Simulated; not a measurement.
Isolated molecules relaxed with PBE0-D4/def2-TZVP; ΔE leaves out vibrations. CBS: MP2 limit from def2 TZ/QZ plus the TZ coupled-cluster correction, frozen cores. DFT in def2-TZVPP. B3LYP here is the variant with VWN-RPA as its local correlation; programs differ in this. Elements past krypton have def2 core potentials. For W outer-core shells are correlated without core-valence functions, which leaves a few kJ/mol of doubt a bond. One conformer a species, not always the lowest.

Reaction (redistribution): `C[SiH](O)[SiH2]O` + `[CH3][W](=[S])(=[S])[Cl]` → `C[SiH](Cl)[SiH2]O` + `[CH3][W]([OH])(=[S])=[S]`

```csv
level,ΔE (kJ/mol),difference from CCSD(T)/CBS
PBE-D4,2.7,-8.9
r2SCAN-D4,5.5,-6.1
PBE0-D4,4.7,-6.9
B3LYP-D4,8.2,-3.4
ωB97M-V,3.4,-8.2
PBE,2.8,-8.8
r2SCAN,5.6,-6.0
PBE0,4.9,-6.7
HF/def2-TZVPP,5.8,-5.8
MP2/def2-TZVPP,30.2,18.6
SCS-MP2/def2-TZVPP,25.5,13.9
CCSD/def2-TZVPP,11.2,-0.4
HF/def2-QZVPP,6.8,-4.8
MP2/def2-QZVPP,29.6,18.0
SCS-MP2/def2-QZVPP,24.8,13.2
MP2/CBS(def2),28.6,17.0
CCSD(T)/CBS,11.6,0
```

Largest T1 diagnostic among the species: 0.022, so the coupled-cluster value is less sure than usual.

In def2-TZVPP, CCSD(T) changes the Hartree–Fock value by +7.4 kJ/mol (the triples alone add +2.1 kJ/mol) and MP2 changes it by +24.3 kJ/mol.

CCSD(T)/CBS has its own doubt, a few kJ/mol and more with outer-core shells, so smaller differences from it don't rank the levels.

Wall-clock times of runs on species here (8 to 13 atoms): PBE-D4/def2-TZVPP single point (4 runs), 3 to 3.5 s each; r2SCAN-D4/def2-TZVPP single point (4 runs), 5.5 to 7.5 s each; MP2/def2-QZVPP single point (4 runs), 22 to 31 s each; CCSD(T)/def2-TZVPP single point (4 runs), 4.4 to 4.9 min each. They ran on 4 threads of Arm Neoverse V1 or Arm Neoverse V2. The hosts were shared, and the program was a development build.
